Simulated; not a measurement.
The numbers below are computed, except where a source is named.
Q: The mean radii <r> (bohr) of the occupied orbitals of an atom or ion are listed with their occupations. Level of theory: Dirac Kohn-Sham, BLYP, spin-unpolarised, spherical densities, finite nucleus; Fermi nuclear charge, rms radius of each element as measured or else 0.836 A^(1/3) + 0.57 fm (a radial shooting solver on a logarithmic mesh with Libxc functionals).

orbital  occ.      <r>
1s1/2       2  0.01505
2s1/2       2  0.06253
2p1/2       2  0.05102
2p3/2       4  0.06045
3s1/2       2   0.1626
3p1/2       2   0.1532
3p3/2       4   0.1703
3d3/2       4   0.1475
3d5/2       6   0.1526
4s1/2       2   0.3565
4p1/2       2   0.3562
4p3/2       4   0.3914
4d3/2       4   0.3922
4d5/2       6   0.4032
4f5/2       6   0.4038
4f7/2       8   0.4095
5s1/2       2   0.7654
5p1/2       2   0.8051
5p3/2       4   0.8859
5d3/2       4    1.029
5d5/2       4    1.059
6s1/2       2    1.724
6p1/2       2    1.937
6p3/2       1    2.143
5f5/2       2    2.042

Name the element and its charge. Open shells, if any, fill j = l - 1/2 first.

A: Z = 86, radon, charge +3: Rn3+ in [Xe] 4f14 5d8 6s2 6p3 5f2. The 1s radius gives Z: for a bare nucleus <r> = (2 gamma + 1)/(2Z) with gamma = sqrt(1 - (Z/c)^2), 0.01487 bohr for Z = 86, and screening makes it slightly larger (0.01505 here). The occupations add up to 83, and the charge is Z minus that.

Run time: the calculation behind this needed 0.18 s of wall time on one thread (processor not recorded).
